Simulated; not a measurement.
Consider the redistribution: `CO[Si](F)(Cl)Cl` + `IB1C[SiH2]1` → `F[Si](Cl)(Cl)I` + `COB1C[SiH2]1`.

Program: an electronic-structure code. Geometries: PBE0-D4/def2-TZVP. ΔE: electronic, gas phase. CCSD(T)/CBS adds triple-zeta CCSD(T) − MP2 to the extrapolated MP2 energy (def2 sets, frozen cores). DFT in def2-TZVPP. def2 core potentials past Kr. For I outer-core shells are correlated without core-valence functions, which leaves a few kJ/mol of doubt a bond. One conformer a species, not always the lowest.

**Question.** Is it downhill or uphill in electronic energy at CCSD(T)/CBS, and by how much? (An estimate is asked.)

**Answer.** Computed: Downhill: ΔE = -15.7 kJ/mol.

**Question.** What do these levels give: PBE0-D4, HF/def2-TZVPP, MP2/def2-TZVPP, CCSD(T)/def2-TZVPP, HF/def2-QZVPP, MP2/def2-QZVPP? (An estimate is asked.)

**Answer.** The calculation gave: PBE0-D4 -27.0, HF/def2-TZVPP -15.7, MP2/def2-TZVPP -9.0, CCSD(T)/def2-TZVPP -10.2, HF/def2-QZVPP -15.6, MP2/def2-QZVPP -12.1 kJ/mol.

Largest T1 diagnostic among the species: 0.014.

From PBE to PBE0 (25 % exact exchange), in def2-TZVPP and without D4, ΔE moves by +3.7 kJ/mol. In def2-TZVPP, CCSD(T) changes the Hartree–Fock value by +5.5 kJ/mol (the triples alone add +1.1 kJ/mol) and MP2 changes it by +6.7 kJ/mol.

Wall times of runs on species here (5 to 12 atoms): PBE0-D4/def2-TZVPP single point (4 runs), 2.4 to 6 s each; PBE0-D4/def2-TZVP vibrational analysis (3 runs), 89 s to 2.9 min each. They ran on 2 to 4 threads of various Arm Neoverse and Intel Xeon processors (where recorded). Some hosts were shared, and the program was a development build.
